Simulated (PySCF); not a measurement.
Zn(OH)(SH) (H₂OSZn), SMILES [OH][Zn][SH]. Heavy atoms are numbered as in [Zn:1]([OH:2])[SH:4]. Hydrogens are named by the atom that carries them.

The structure is a stationary point at PBE0-D3(BJ)/def2-TZVP. Other conformers were not sampled.

These are ωB97X/def2-TZVPD (PySCF) values and carry that method's errors.

Mulliken values depend strongly on the basis, most of all with diffuse functions as here. ESP charges are fitted to the potential on shells at 1.4 to 2.0 van der Waals radii. Atomic charges (e), one atom of each kind:

```json
[
 {"atom": "Zn1", "ESP fit": "0.72", "IAO": "1.35", "Mulliken": "0.36", "meta-Löwdin": "1.27"},
 {"atom": "O2 (OH)", "ESP fit": "-0.73", "IAO": "-1.10", "Mulliken": "-0.57", "meta-Löwdin": "-1.03"},
 {"atom": "H on O2", "ESP fit": "0.31", "IAO": "(withheld)", "Mulliken": "0.29", "meta-Löwdin": "0.33"},
 {"atom": "S4 (SH)", "ESP fit": "-0.44", "IAO": "(withheld)", "Mulliken": "-0.25", "meta-Löwdin": "-0.66"},
 {"atom": "H on S4", "ESP fit": "0.13", "IAO": "(withheld)", "Mulliken": "0.16", "meta-Löwdin": "0.10"}
]
```

Question: Complete the blanks. (Estimate from the structure and the level; the computed values follow.)

Answer: 
- H on O2, IAO: 0.36
- S4 (SH), IAO: -0.70
- H on S4, IAO: 0.10
